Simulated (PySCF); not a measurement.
**`[H][Ga]([H])([H])<-[O-][P+](C)(C)C`, C$_{3}$H$_{12}$GaOP**

Geometry (Å), atoms numbered from 1 in this order:
```xyz
18

Ga    0.693   -1.144   -2.326
O     1.016   -0.847   -0.375
P     0.112    0.037    0.440
C     0.547    1.787    0.223
C     0.305   -0.389    2.198
C    -1.631   -0.174   -0.022
H    -0.090    2.430    0.823
H     0.439    2.026   -0.835
H     1.590    1.919    0.508
H     1.355   -0.278    2.467
H    -0.307    0.257    2.821
H     0.013   -1.428    2.339
H    -1.716    0.060   -1.085
H    -1.897   -1.221    0.124
H    -2.283    0.467    0.565
H     2.089   -1.592   -2.781
H     0.220    0.279   -2.791
H    -0.455   -2.189   -2.295
```

Computed with PySCF 2.14.0, GIAO B3LYP/def2-SVP magnetisability, rotational g tensor and spin-rotation constants, non-relativistic, gas phase. Geometry: GFN2-xTB.

The calculation is non-relativistic, which matters for the atoms heavier than Zn.

**Question.** Give the nuclear spin-rotation constants along the inertial axes (H = +C I·J) beside the isotropic shieldings.

**Answer.** Rotational constants 3.3503, 0.9478, 0.9429 GHz. A star marks the isotopologue with that one atom substituted, in its own axes.
| atom | isotope | Caa (kHz) | Cbb (kHz) | Ccc (kHz) | mean (kHz) | σ (ppm) |
| --- | --- | --- | --- | --- | --- | --- |
| Ga1 | 69Ga | 4.828 | 1.458 | 1.405 | 2.564 | 1620.2 |
| P3 | 31P | 4.689 | 1.529 | 1.438 | 2.552 | 345.1 |
| H7 | 1H | -0.100 | -0.106 | -0.082 | -0.096 | 31.2 |
| H8 | 1H | -0.145 | -0.070 | -0.072 | -0.096 | 29.3 |
| H9 | 1H | -0.433 | -0.052 | -0.031 | -0.172 | 30.6 |
| H10 | 1H | -0.393 | -0.081 | -0.010 | -0.161 | 30.3 |
| H11 | 1H | -0.034 | -0.122 | -0.083 | -0.079 | 31.0 |
| H12 | 1H | -0.385 | 0.011 | -0.104 | -0.159 | 30.3 |
| H13 | 1H | -0.114 | -0.093 | -0.050 | -0.086 | 28.9 |
| H14 | 1H | -0.411 | 0.017 | -0.096 | -0.163 | 30.1 |
| H15 | 1H | -0.117 | -0.120 | -0.061 | -0.100 | 31.1 |
| H16 | 1H | -0.137 | -0.060 | -0.011 | -0.069 | 27.4 |
| H17 | 1H | -0.218 | -0.032 | -0.017 | -0.089 | 27.4 |
| H18 | 1H | -0.230 | 0.018 | -0.063 | -0.091 | 27.4 |
| O2 | 17O* | -0.513 | -0.037 | -0.070 | -0.207 | 288.3 |
| C4 | 13C* | 0.442 | 0.111 | 0.122 | 0.225 | 177.1 |

For the geometry as given, no vibrational averaging.

Cost: the PySCF run behind this (18 atoms in its input) took 38 s on one thread of Arm Neoverse V1, with a peak memory of 0.91 GiB. The host was shared with other jobs.
